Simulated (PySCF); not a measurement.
Br2Sn, charge -1, doublet, geometry from GFN2-xTB (such geometries of metal compounds can be far from the true shape) (a state made from the parent by changing its charge; the spin is typed, not shown lowest) (all electrons, no relativity) (a gas-phase anion, which may not be bound at this level); CASSCF(3,4)/STO-3G run with PySCF.

This input is right and runs as meant.

The PySCF input:
```python
from pyscf import gto, scf, mcscf
import numpy

mol = gto.Mole()
mol.atom = '''
    Sn    0.02964168   -0.03827717    0.97380153
    Br    1.07896680    1.81363921   -0.65884587
    Br   -1.12131205   -1.75895754   -0.73229918
'''
mol.basis = 'sto-3g'
mol.charge = -1
mol.spin = 1
mol.verbose = 3
mol.build()

mf = scf.ROHF(mol)
mf.kernel()
mc = mcscf.CASSCF(mf, 4, 3)
mc.fix_spin_(ss=0.75)
mc.kernel()
occ = numpy.linalg.eigvalsh(mc.fcisolver.make_rdm1(mc.ci, mc.ncas, mc.nelecas))[::-1]
ss = mc.fcisolver.spin_square(mc.ci, mc.ncas, mc.nelecas)[0]
print('natural occupations', occ.round(4), ' <S^2>', round(ss, 4))
```

It converges to -11052.64032 Eh.

Edit:
```diff
 mc.fix_spin_(ss=0.75)
+mc.max_cycle_macro = 1
 mc.kernel()
```

Task: What does the program do after this edit?

Result: max_cycle_macro is too small. The run doesn't converge: `natural occupations [1.9686 1.     0.0213 0.0101]  <S^2> 0.75`.

Edit:
```diff
 mf.kernel()
-mc = mcscf.CASSCF(mf, 4, 3)
+mc = mcscf.CASSCF(mf, 3, 4)
 mc.fix_spin_(ss=0.75)
```

Task: What does the program do after this edit?

Result: The numbers of orbitals and electrons are swapped; PySCF takes orbitals first. The run stops with an error: `AssertionError`.

Edit:
```diff
 mf.kernel()
-mc = mcscf.CASSCF(mf, 4, 3)
+mc = mcscf.CASSCF(mf, 4, 4)
 mc.fix_spin_(ss=0.75)
```

Task: What happens when this is run?

Result: The active electrons leave an odd number for the core. The run stops with an error: `AssertionError`.
